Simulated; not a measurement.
Reactions of ClH₂In (`[Cl][InH2]`).

Calculated with an electronic-structure code (gas phase, PBE0-D4/def2-TZVP geometries, no zero-point term in ΔE). CCSD(T)/CBS is the MP2 limit (def2-TZVPP, def2-QZVPP) plus CCSD(T) − MP2 in def2-TZVPP, frozen cores. This one scheme is used for every species, atoms too. DFT in def2-TZVPP. B3LYP here is the variant with VWN-RPA as its local correlation; programs differ in this. No spin–orbit coupling; open shells (•) take unrestricted orbitals. Spin–orbit coupling would lower the free atoms: a little for Cl; strongly for In. Elements past krypton have def2 core potentials. Bonds to Ge, In, Se are less sure, by a few kJ/mol each and by 10 to 20 or more in all where they break to atoms, as the def2 sets lack core-valence functions. Scalar relativity is left out up to krypton. Each species was taken in one conformer, which may not be the lowest.

| reaction | CCSD(T)/CBS(def2) (kJ/mol) |
| --- | --- |
| `[Cl][InH2]` → H• + `[Cl][InH]`• | 311 |
| `[Cl][InH2]` + Cl• → `[Cl][InH]`• + HCl | -140 |
| `[Cl][InH2]` + tert-butylamine → `CC(C)(C)[NH][InH2]` + HCl | 103 |
| `[Cl][InH2]` + `N=C(O)O` → `N=C(O)[O][InH2]` + HCl | ? |
| `[Cl][InH2]` + `C[SeH]` → `C[Se][InH2]` + HCl | 12 |
| `[Cl][InH2]` + `F[C](F)F`• → `[Cl][InH]`• + trifluoromethane | -168 |
| `[Cl][InH2]` + ethanol → `CC[O][InH2]` + HCl | 93 |
| `[Cl][InH2]` + `C[NH][GeH3]` → `C[N]([GeH3])[InH2]` + HCl | ? |
| `[Cl][InH2]` + `OBF` → `FB[O][InH2]` + HCl | 64 |
| `[Cl][InH2]` → Cl• + 2 H• + In• | ? |

Task: Fill in the missing values. (Best estimate.)

Result: Computed: `[Cl][InH2]` + `N=C(O)O` → `N=C(O)[O][InH2]` + HCl: +67.7 kJ/mol; `[Cl][InH2]` + `C[NH][GeH3]` → `C[N]([GeH3])[InH2]` + HCl: +91.9 kJ/mol; `[Cl][InH2]` → Cl• + 2 H• + In•: +844.7 kJ/mol.

Largest T1 diagnostic: 0.018, for `[Cl][InH]`•.

Wall-clock times of runs on species here (2 to 18 atoms): PBE0-D4/def2-TZVPP single point (17 runs), 0.2 to 14 s each on 2 to 4 threads, plus one NVIDIA H100 GPU for 2 of the runs; PBE0-D4/def2-TZVP vibrational analysis (16 runs), 1.5 s to 7.5 min each on 2 to 4 threads, plus one NVIDIA H100 GPU for 2 of the runs. They ran on various AMD EPYC and Arm Neoverse processors (where recorded). Some hosts and some GPUs were shared with other jobs. The program was a development build.
